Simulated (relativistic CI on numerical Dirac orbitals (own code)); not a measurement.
**Am43+: computed level list**

Computed by Dirac-Coulomb-Breit CI, KLI orbitals optimised for each configuration, model QED, unscaled Slater integrals (own radial code, finite nucleus).

Configuration list (outside the closed core [Ar] 3d10 4p6 4d10): 4s²4f⁶, 4s²4f⁵5s, 4s²4f⁵5p, 4s4f⁷, 4s²4f⁵6s. Levels of other configurations are missing.

```tsv
No.	Configuration	Term	J	E (cm⁻¹)	%	Next component (%)	Landé g
41	4s²4f⁶	³F	4	378729	29	17 ⁷F	1.138
42	4s²4f⁶	³F	3	385024	27	22 ⁵F	1.088
43	4s²4f⁶	³H	5	396287	24	19 ³G	1.123
44	4s²4f⁶	³F	4	396325	24	20 ⁵F	1.193
45	4s²4f⁶	⁵G	2	396429	30	17 ⁵D	1.007
46	4s²4f⁶	⁵L	10	400285	40	40 ³O	1.048
47	4s²4f⁶	⁵F	5	401906	20	18 ³I	1.128
48	4s²4f⁶	³K	6	403450	20	17 ⁵H	1.048
49	4s²4f⁶	³P	1	406827	38	30 ⁵D	1.215
50	4s²4f⁶	³H	4	408542	28	17 ³F	1.074
51	4s²4f⁶	³I	7	410064	24	22 ⁵L	1.079
52	4s²4f⁶	⁵D	3	410784	35	28 ⁵H	1.054
53	4s²4f⁶	⁵L	9	411975	44	21 ³N	1.041
54	4s²4f⁶	⁵L	8	413782	26	25 ³M	1.020
55	4s²4f⁶	⁵D	4	421163	25	21 ⁵I	1.084
56	4s²4f⁶	³O	11	422061	65	35 ³N	1.031
57	4s²4f⁶	³O	12	427127	54	46 ¹Q	1.038
58	4s²4f⁶	⁵H	5	427476	28	22 ⁵G	1.090
59	4s²4f⁶	³K	6	429961	26	15 ⁵H	1.008
60	4s²4f⁶	³F	2	430466	27	20 ³D	1.048
61	4s²4f⁶	³I	5	432630	20	20 ³G	1.067
62	4s²4f⁶	⁵G	6	434179	28	16 ⁵I	1.124
63	4s²4f⁶	³K	7	435296	35	30 ⁵I	1.078
64	4s²4f⁶	⁵P	1	436934	37	27 ⁵F	1.449
65	4s²4f⁶	⁵K	9	437677	36	25 ³N	1.073
66	4s²4f⁶	⁵G	3	440710	27	21 ³D	1.074
67	4s²4f⁶	³H	4	443310	23	16 ⁵G	0.974
68	4s²4f⁶	³K	8	445536	44	27 ³M	1.045
69	4s²4f⁶	³P	0	447190	47	22 ¹S	
70	4s²4f⁶	³D	3	448045	33	17 ⁵H	1.045
71	4s²4f⁶	³I	5	448386	24	22 ³H	1.003
72	4s²4f⁶	³M	8	450056	42	23 ⁵K	1.030
73	4s²4f⁶	³H	4	451259	20	20 ¹G	1.022
74	4s²4f⁶	³N	10	451617	49	27 ¹N	1.021
75	4s²4f⁶	⁵H	6	453291	19	18 ⁵I	1.060
76	4s²4f⁶	³K	7	454324	30	24 ³I	1.066
77	4s²4f⁶	³P	2	454486	19	17 ⁵D	1.187
78	4s²4f⁶	³G	3	460587	35	31 ⁵G	0.921
79	4s²4f⁶	⁵G	4	461964	27	24 ³H	0.968
80	4s²4f⁶	³K	7	463950	28	21 ³L	1.036
81	4s²4f⁶	¹M	9	465326	50	39 ³M	1.015
82	4s²4f⁶	³G	3	469554	20	19 ³F	1.041
83	4s²4f⁶	⁵D	2	469903	20	19 ³F	1.155
84	4s²4f⁶	³I	6	470283	28	21 ³H	1.097
85	4s²4f⁶	³I	5	471579	30	19 ¹H	0.990
```

Energies count from the lowest computed level.

The mean weight of the leading LS term, summed over parents, in these 45 levels is 31 %, and that of the leading jj configuration (from the same eigenvectors) 77 %, so the LS labels are nominal.

At this charge energies of transitions that change n are usually good to better than 1 %, and those within a shell (Δn = 0) to a few per cent.

LS names give the leading component of a level, which can be under half, so a name can repeat, a term be missing and a line seem to break the LS rules.

Cost: the run behind this needed 2.5 s on one thread (processor not recorded).
